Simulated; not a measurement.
Consider the β-hydride elimination: `C[O][GeH]([CH3])[SeH]` → `[CH3][GeH2][SeH]` + `C=O`.

Program: an electronic-structure code. Geometries: PBE0-D4/def2-TZVP. ΔE: electronic, gas phase. CCSD(T)/CBS adds triple-zeta CCSD(T) − MP2 to the extrapolated MP2 energy (def2 sets, frozen cores). This one scheme is used for every species. Functionals use def2-TZVPP. B3LYP here is the variant with VWN-RPA as its local correlation; programs differ in this. For Ge, Se outer-core shells are correlated without core-valence functions, which leaves a few kJ/mol of doubt a bond. Scalar relativity is left out up to krypton. One conformer a species, not always the lowest.

| level | ΔE (kJ/mol) | difference from CCSD(T)/CBS |
| --- | --- | --- |
| r2SCAN-D4 | 150.6 | 4.5 |
| PBE0-D4 | 151.6 | 5.5 |
| ωB97X-V | 148.2 | 2.1 |
| ωB97M-V | 144.5 | -1.6 |
| B2PLYP | 133.6 | -12.5 |
| PBE0 | 142.3 | -3.8 |
| B3LYP | 122.0 | -24.1 |
| HF/def2-TZVPP | 116.2 | -29.9 |
| MP2/def2-TZVPP | 152.4 | 6.3 |
| SCS-MP2/def2-TZVPP | 140.2 | -5.9 |
| CCSD/def2-TZVPP | 140.1 | -6.0 |
| CCSD(T)/def2-TZVPP | 141.9 | -4.2 |
| SCS-MP2/def2-QZVPP | 142.2 | -3.9 |
| HF/CBS(def2) | 115.8 | -30.3 |
| MP2/CBS(def2) | 156.6 | 10.5 |
| CCSD/CBS(def2) | 144.3 | -1.8 |
| CCSD(T)/CBS | 146.1 | 0 |

Largest T1 diagnostic among the species: 0.015.

From PBE to PBE0 (25 % exact exchange), in def2-TZVPP and without D4, ΔE moves by +11.0 kJ/mol. The D4 term adds +16.6 kJ/mol with B3LYP and +9.3 kJ/mol with PBE0; it sums over pairs of atoms, weighted by their polarisabilities, and B3LYP, whose exchange is more repulsive, gets the larger term. In def2-TZVPP, CCSD(T) changes the Hartree–Fock value by +25.8 kJ/mol (the triples alone add +1.8 kJ/mol) and MP2 changes it by +36.3 kJ/mol.

CCSD(T)/CBS has its own doubt, a few kJ/mol and more with outer-core shells, so smaller differences from it don't rank the levels.

Wall-clock times of runs on species here (4 to 13 atoms): PBE0-D4/def2-TZVPP single point (3 runs), 0.35 to 15 s each on 2 to 4 threads, plus one NVIDIA H100 GPU for one of the runs; PBE0-D4/def2-TZVP vibrational analysis (2 runs), 4 to 64 s each on 2 to 4 threads. The processor was AMD EPYC 7R13 (where recorded). Some hosts and some GPUs were shared, and the program was a development build.
